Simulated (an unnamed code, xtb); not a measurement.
**Two structures of CH2FLiO**

Structure a is a singlet given by its coordinates and structure b is a singlet given by its coordinates. Both are isolated molecules in the gas phase, relaxed with r2SCAN-D4/def2-TZVP.

a (Å):

```xyz
6

C     0.0440    0.6274   -0.0755
F    -1.6129    0.4630   -0.9328
Li   -1.3497   -1.0941   -0.2676
O     0.2379   -0.5093    0.4111
H     0.5507    0.9351   -1.0022
H    -0.3077    1.4561    0.5569
```

Close contacts (Å): C1–Li3 2.22, C1–O4 1.25, F2–Li3 1.71, Li3–O4 1.82, C1–H5 1.10, C1–H6 1.10.

b (Å):

```xyz
6

C     0.1767    1.0713   -0.7872
F     1.8977    0.9645   -0.1704
Li    1.4367   -0.4017   -1.0645
O     0.1829    2.1212   -1.6239
H     0.1482    2.9685   -1.1494
H    -0.1788    1.3811    0.2081
```

Close contacts (Å): C1–Li3 1.96, C1–O4 1.34, F2–Li3 1.70, C1–H6 1.10, O4–H5 0.97.

Question: Estimate which is lower in electronic energy at CCSD(T)/def2-TZVPP, and by roughly how much.

Answer: The CCSD(T)/def2-TZVPP calculation puts structure a lower, by 48.4 kcal/mol.

How the difference moves with the method:

```csv
level,geometry,E(b) − E(a) (kcal/mol),departure from the last row (kcal/mol),"job, with rough time for the two"
r2SCAN-D4/def2-TZVP,r2SCAN-D4/def2-TZVP,+50.3,+1.9,"optimisation, 39 s"
HF/def2-TZVPP,r2SCAN-D4/def2-TZVP,+48.7,+0.3,part of the CCSD(T) run
MP2/def2-TZVPP,r2SCAN-D4/def2-TZVP,+51.3,+2.9,part of the CCSD(T) run
CCSD(T)/def2-TZVPP,r2SCAN-D4/def2-TZVP,+48.4,,"single point, 36 s"
```

None of the levels shown reverses the order. The largest departure from CCSD(T)/def2-TZVPP is that of MP2/def2-TZVPP, 2.9 kcal/mol. Levels run at GFN2-xTB geometries aren't shown.

With harmonic frequencies from r2SCAN-D4/def2-TZVP (ideal gas, rigid rotor, one conformer each, 298.15 K, 1 atm): the zero-point term adds −0.3 kcal/mol; ΔH is +48.2 and ΔG +48.0 kcal/mol.

The correlated steps freeze 3 core orbitals; the last core shell of Li is correlated, in a basis made for valence electrons. Mirror images aren't counted in ΔG. Programs: unnamed code; the last row on 2 threads of Arm Neoverse V1 on a shared host.
